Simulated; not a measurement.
The numbers below are computed, except where a source is named.
Charge is removed step by step from the 4d down level of the francium ion Fr37+, starting from [Kr] 4d(up 5, down 5) 4f4. Level of theory: scalar-relativistic Kohn-Sham, r2SCAN, spin-polarised, spherical densities, finite nucleus; open shells are filled with parallel spins first (spin-orbit coupling, left out, can overturn this in heavy ions); meta-GGA in the generalised Kohn-Sham scheme; Fermi nuclear charge, rms radius 5.6951 fm (a radial shooting solver on a logarithmic mesh with Libxc functionals).

| removed (e) | E - E(0) (eV) | eigenvalue (eV) | E minus straight line (eV) |
|---|---|---|---|
| 0 | 0.000 | -1842.9 | 0.000 |
| 0.25 | 462.27 | -1858.0 | -5.662 |
| 0.5 | 928.30 | -1873.1 | -7.553 |
| 0.75 | 1398.1 | -1888.2 | -5.667 |
| 1 | 1871.7 | -1903.3 | 0.000 |

Removing the whole electron costs 1871.7 eV by Delta-SCF, against 1842.9 eV from minus the eigenvalue at the starting occupation. Slater's transition state (half an electron removed) gives 1873.1 eV. Integrating minus the eigenvalue over the occupation (Janak's theorem) gives 1873.1 eV. In this scalar-relativistic scheme the density is built from large components alone, so the theorem holds only approximately. The mean slope of the eigenvalue, de/dn, is 60.4 eV per electron.

Time and hardware: 5 timed runs behind this took 0.16 s of wall time each, on one thread (processor not recorded).
